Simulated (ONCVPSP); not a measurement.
## Which setting gave this result? (Pa (Z = 91), ONCV)

Base potential:

* Element: Pa
* Generator: ONCVPSP 4.0.1
* Type: optimised norm-conserving Vanderbilt (ONCV)
* Functional: LDA (Perdew-Wang 92)
* Relativity: fully relativistic
* Frozen core: [Xe] 4f14 5d10
* Valence charge: 13
* Reference configuration: 5f2 6s2 6p6 6d1 7s1 (charge +1)
* Partial waves: 6s+7s: rc 2.40 bohr, ncon 3, nbas 7, qcut 5.5 1/bohr, 2 projectors; 6p: rc 1.90 bohr, ncon 3, nbas 7, qcut 4.1 1/bohr, 2 projectors, debl 1.7 Ha; 6d: rc 4.00 bohr, ncon 3, nbas 8, qcut 3.8 1/bohr, 3 projectors, debl 2.5 Ha; 5f: rc 1.65 bohr, ncon 4, nbas 9, qcut 11.1 1/bohr, 2 projectors, debl 2 Ha
* Local potential: polynomial inside 1.40 bohr (lpopt 4, dvloc0 0 Ha)
* Core correction: polynomial model core, fcfact 0.6

Open shells are filled in proportion to 2j + 1.

Cutoffs, loose and tight: the cutoffs (Ha) at which the residual kinetic energy of the hardest occupied pseudo-wave falls to 1 and 0.1 mHa per electron. They do not see the model core or the augmentation charge, which bear on the density cutoff. Test errors are all-electron minus pseudo excitation energies from the reference, over the configurations 5f2 6s2 6p6 6d1 7s2; 5f2 6s2 6p6 6d1 7s0; 5f2 6s2 6p6 6d0 7s0; 5f2 6s2 6p6 6d1 7s0 7p1; variants that change the core or the reference have their own tests.

Only the scale of all radii but the core radius (base = 1) is moved (2 further runs of the sweep failed or gave no value and are left out):

```tsv
scale of all radii but the core radius (base = 1)	cutoff, loose	cutoff, tight	bound ghosts	largest test error (meV)
0.86	55 Ha	88 Ha	s	-2.0
0.9	47 Ha	77 Ha	s, d3/2	-0.4
0.97	44 Ha	64 Ha	s	+5.1
1.01	43 Ha	56 Ha	none	+9.9
1.15	39 Ha	45 Ha	none	+33
1.2	37 Ha	43 Ha	none	+44
1.25	35 Ha	40 Ha	none	+64
```

**Question.** One more run gave cutoff, loose: 41 Ha; cutoff, tight: 46 Ha; bound ghosts: none; largest test error (meV): +20. Which value of the scale of all radii but the core radius (base = 1) was used?

**Answer.** 1.08. The loose cutoff moves one way along this sweep, from 55 Ha at 0.86 to 35 Ha at 1.25, which places the run between 1.01 and 1.15.

Run times: 9 timed runs behind this took 12 to 14 s of wall time each (median 13 s), on one thread (processor not recorded).
